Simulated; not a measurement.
The input (input.yaml):

```yaml
crystal:
  periodic: [false, false, false]
  atoms:
    - { symbol: Si, position_ang: [-0.3727, 0.9105, -1.3364] }
    - { symbol: F, position_ang: [1.5124, 1.3936, -0.8615] }
    - { symbol: Cl, position_ang: [0.3349, -0.1391, -2.8693] }
    - { symbol: Cl, position_ang: [-2.2645, 0.2294, -1.0659] }
    - { symbol: H, position_ang: [-0.5295, 2.3384, -1.2518] }
    - { symbol: H, position_ang: [1.2877, 0.6914, 0.0876] }
    - { symbol: O, position_ang: [0.2478, 0.0471, 0.433] }
    - { symbol: Si, position_ang: [-0.0191, -1.1476, 1.5047] }
    - { symbol: H, position_ang: [-0.0528, -2.4226, 0.7923] }
    - { symbol: H, position_ang: [1.1384, -1.0329, 2.3894] }
    - { symbol: H, position_ang: [-1.2827, -0.8681, 2.1779] }
basis:
  gaussian: { orbitals: cc-pVDZ }
hamiltonian:
  xc: b3lyp
relax:
  f_tol: 0.15
  max_steps: 25
  restrain:
    - { distance: [0, 6], at: 3.07, k: 30.0 }
    - { distance: [5, 1], at: 2.18, k: 30.0 }
    - { distance: [0, 1], at: 1.68, k: 30.0 }
    - { distance: [5, 6], at: 0.97, k: 30.0 }
```

Command:

```bash
$ dft run input.yaml --threads 4 --pin off --max-ram 5120MiB --backend cpu --events-out ev --progress --plain --runs-dir out
```

Hardware: 4 threads of Arm Neoverse N1, with other jobs on the host.

Task: Roughly how long does this run take, and how much memory?

Result: 71 s, with a peak of 0.37 GiB, for 15 ionic steps.
